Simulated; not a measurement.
Mean bond length (Å) of eight silicon and germanium compounds: PBE-D3(BJ) beside B3LYP-D3(BJ), computed with an electronic-structure code for isolated molecules in the bases named; differences from unrounded values. The eight are the first of their class met in an unordered collection, after screening for sound electronic states; none was chosen by its value. Each level has its own optimised geometry.

```csv
molecule,basis,B3LYP-D3(BJ)
"Cl₂FGeH₂N, SMILES [Ge]([F])([Cl])([Cl])[NH2]",def2-SVP,1.644
"CH4N2OSi, SMILES N[SiH2]OC#N",def2-SVP,1.359
"CH8FNSi2, SMILES CN([SiH3])[SiH2]F",def2-SVP,1.445
"Si(Cl)(Me)2(NH2) (C2H8ClNSi), SMILES C[Si](C)(N)Cl",def2-SVP,1.352
"Ge(H)(OH)2(OMe) (CH6GeO3), SMILES C[O][GeH]([OH])[OH]",def2-SVP,1.352
"C2H9NSi, SMILES [SiH2](NC)C",def2-SVP,1.309
"Si(F)2(Cl)(vinyl) (C2H3ClF2Si), SMILES C=C[Si](F)(F)Cl",def2-SVP,1.467
"H₈N₂Si₃, SMILES N[SiH]1[SiH2]N[SiH2]1",def2-SVP,1.581
```

Q: Estimate the PBE-D3(BJ) values and say how PBE-D3(BJ) differs from B3LYP-D3(BJ) over the set. (An estimate is asked for; the answer gives what the named calculation found.)

A: 
```json
[
 {"molecule": "Cl₂FGeH₂N, SMILES [Ge]([F])([Cl])([Cl])[NH2]", "PBE-D3(BJ)": "1.654", "difference": "0.010"},
 {"molecule": "CH4N2OSi, SMILES N[SiH2]OC#N", "PBE-D3(BJ)": "1.370", "difference": "0.011"},
 {"molecule": "CH8FNSi2, SMILES CN([SiH3])[SiH2]F", "PBE-D3(BJ)": "1.455", "difference": "0.010"},
 {"molecule": "Si(Cl)(Me)2(NH2) (C2H8ClNSi), SMILES C[Si](C)(N)Cl", "PBE-D3(BJ)": "1.359", "difference": "0.007"},
 {"molecule": "Ge(H)(OH)2(OMe) (CH6GeO3), SMILES C[O][GeH]([OH])[OH]", "PBE-D3(BJ)": "1.362", "difference": "0.011"},
 {"molecule": "C2H9NSi, SMILES [SiH2](NC)C", "PBE-D3(BJ)": "1.317", "difference": "0.008"},
 {"molecule": "Si(F)2(Cl)(vinyl) (C2H3ClF2Si), SMILES C=C[Si](F)(F)Cl", "PBE-D3(BJ)": "1.476", "difference": "0.009"},
 {"molecule": "H₈N₂Si₃, SMILES N[SiH]1[SiH2]N[SiH2]1", "PBE-D3(BJ)": "1.591", "difference": "0.010"}
]
```
PBE-D3(BJ) lies below B3LYP-D3(BJ) in 0 and above it in 8 of the eight; the mean signed difference is 0.009 and the largest 0.011 Å.
